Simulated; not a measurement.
The numbers below are computed, except where a source is named.
Species: the thorium ion Th4+. Configuration: [Rn]. Level of theory: Dirac Kohn-Sham, B86b exchange with PBE correlation, spin-unpolarised, spherical densities, finite nucleus; Fermi nuclear charge, rms radius 5.7848 fm (a radial shooting solver on a logarithmic mesh with Libxc functionals).

Radial electron density D(r) = 4 pi r^2 rho(r):

r (bohr)   D(r) (e/bohr)
0.0007523          13.82
0.0008689          16.86
0.001003           20.49
0.001168           25.06
0.001349           30.17
0.001571           36.50
0.001814           43.44
0.002095           51.34
0.002439           60.71
0.002816           70.49
0.003253           80.99
0.003786           92.55
0.004373           103.5
0.00505            114.0
0.005879           123.9
0.00679            131.3
0.007904           136.3
0.009129           138.0
0.01054            136.7
0.01227            132.6
0.01417            127.4
0.01637            122.9
0.01906            121.3
0.02201            124.6
0.02542            133.5
0.02959            147.4
0.03417            161.3
0.03978            171.5
0.04594            172.6
0.05306            164.6
0.06177            150.8
0.07134            140.8
0.08239            140.7
0.09591            151.9
0.1108             164.4
0.129              165.6
0.1489             149.2
0.172              123.3
0.2002             103.6
0.2312             102.9
0.267              113.7
0.3109             118.7
0.359              106.0
0.4146             80.93
0.4827             55.90
0.5575             42.63
0.649              37.44
0.7495             33.76
0.8656             27.60
1.008              19.91
1.164              14.23
1.344              10.85
1.565              8.566
1.807              6.465
2.087              4.223
2.429              2.184
2.806             0.9328
3.266             0.2915
3.772            0.07274
4.357            0.01317
5.072           0.001454
5.857          0.0001171

D(r) has 4 maxima, at r = 0.00920, 0.0434, 0.121, 0.301 bohr, and minima at 0.0186, 0.0767, 0.215 bohr, inside which lie 2.06, 10.92, 30.06 electrons.

The run behind this took 0.18 s on one thread (processor not recorded).
